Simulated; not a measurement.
Results at the PBE0-D4/def2-TZVP geometry: HOMO–LUMO gap (ωB97M-V/def2-TZVPP) 12.68 eV; zero-point energy (PBE0-D4/def2-TZVP) 177.8 kJ/mol; size of the dipole moment (ωB97M-V/def2-TZVPP) 1.06 D.

Each molecule was computed in one conformer, which needn't be the lowest.

Question: Which molecule gave them?
A. `N/C(F)=C\O`
B. `BC#C[O][AlH2]`
C. `O/C=N/CF`
D. `N=C(O)BN`

Answer: C. The others give `BC#C[O][AlH2]`: 8.69, 125.5, 3.82; `N=C(O)BN`: 11.27, 204.3, 2.59; `N/C(F)=C\O`: 10.76, 176.6, 2.09.

Wall-clock times of runs on species here: PBE0-D4/def2-TZVP vibrational analysis (4 runs), 2.2 to 2.8 min each. They ran on 2 threads of Arm Neoverse V1. Shared hosts; development build.
